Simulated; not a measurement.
```xyz
10

C    -0.9609   -0.0876    1.3770
C    -1.1384    0.4653    0.1775
Si    0.2179    0.5532   -1.0835
N     1.6153   -0.3032   -0.5734
F    -0.2486   -0.1826   -2.4363
H    -1.7335   -0.0698    2.1409
H    -0.0348   -0.5930    1.6347
H    -2.0806    0.9651   -0.0388
H     2.2730    0.1313    0.0542
H     2.0906   -0.8788   -1.2523
```

Charge 0, multiplicity 2.

Problem. List the PBE0/def2-TZVPP orbital energies in eV. (An estimate is asked.)

Solution. Computed: α occupied: -1803.45, -673.48, -391.19, -278.53, -278.21, -145.61, -100.34, -100.30, -100.21, -32.84, -24.18, -21.59, -16.56, -14.98, -14.20, -13.30, -12.64, -12.30, -12.04, -11.40, -9.57, -8.77, -8.22, -5.43. α empty: -0.62, 0.69, 1.68, 2.06, 2.43, 2.58, 3.10, 3.62. β occupied: -1803.37, -673.43, -391.11, -278.49, -278.17, -145.50, -100.23, -100.15, -100.08, -32.74, -23.99, -21.49, -16.38, -14.82, -14.13, -13.18, -12.53, -12.13, -11.85, -11.33, -9.29, -8.36, -8.00. β empty: -1.81, -0.24, 0.96, 2.01, 2.17, 2.59, 2.78, 3.36. ⟨S²⟩ = 0.753.
